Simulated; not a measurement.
One start relaxed at several levels (unnamed code in def2-TZVP; PBE unrestricted, r2SCAN unrestricted, B3LYP (VWN5) unrestricted, PBE0 unrestricted): [TiCl2(OSiH3)]+, multiplicity 1.

```xyz
8

Ti    -0.2138     0.6080     1.7762
Cl     0.6491    -1.1700     2.5041
Cl     1.5394     1.7701     1.4371
O     -0.7890     0.2310     0.2408
Si    -0.3527    -0.3152    -1.2602
H      0.4211     0.8561    -1.8016
H     -1.6460    -0.4966    -1.9229
H      0.3919    -1.4833    -0.9734
```
Charge +1, spin multiplicity 1.

Bonds are judged by distance (1.2 times the sum of covalent radii, 1.32 for bridging hydrogen, 1.5 where pieces are held stiffly; atoms across a flat four-ring of two O, N, S or halogen bridges, and doubly bridged s-block atoms, are not joined).

```json
[
 {"level": "PBE", "first stationary point": "minimum", "lowering from it (kcal/mol)": "0.0", "final structure": "lost Ti–Si, centre pyramidal, angles summing to 333° (bonds: 2 Cl–Ti, 3 H–Si, 1 O–Si, 1 O–Ti)", "point group": "Cs", "Cl–Ti bonds (Å)": "2.146", "O–Si bonds (Å)": "1.746", "O–Ti bonds (Å)": "1.715", "lowest mode (cm⁻¹)": "31", "rough cost (core-s, shared machine)": "600"},
 {"level": "r2SCAN", "first stationary point": "minimum", "lowering from it (kcal/mol)": "0.0", "final structure": "lost Ti–Si, centre pyramidal, angles summing to 333° (bonds: 2 Cl–Ti, 3 H–Si, 1 O–Si, 1 O–Ti)", "point group": "Cs", "Cl–Ti bonds (Å)": "2.136", "O–Si bonds (Å)": "1.728", "O–Ti bonds (Å)": "1.706", "lowest mode (cm⁻¹)": "32", "rough cost (core-s, shared machine)": "1000"},
 {"level": "B3LYP (VWN5)", "first stationary point": "minimum", "lowering from it (kcal/mol)": "0.0", "final structure": "lost Ti–Si, centre pyramidal, angles summing to 339° (bonds: 2 Cl–Ti, 3 H–Si, 1 O–Si, 1 O–Ti)", "point group": "Cs", "Cl–Ti bonds (Å)": "2.143", "O–Si bonds (Å)": "1.742", "O–Ti bonds (Å)": "1.705", "lowest mode (cm⁻¹)": "27", "rough cost (core-s, shared machine)": "1000"},
 {"level": "PBE0", "first stationary point": "minimum", "lowering from it (kcal/mol)": "0.0", "final structure": "lost Ti–Si, centre pyramidal, angles summing to 337° (bonds: 2 Cl–Ti, 3 H–Si, 1 O–Si, 1 O–Ti)", "point group": "Cs", "Cl–Ti bonds (Å)": "2.126", "O–Si bonds (Å)": "1.734", "O–Ti bonds (Å)": "1.691", "lowest mode (cm⁻¹)": "31", "rough cost (core-s, shared machine)": "1000"}
]
```

No other multiplicity that converged ends lower. At the end point <S²> = 0.00.
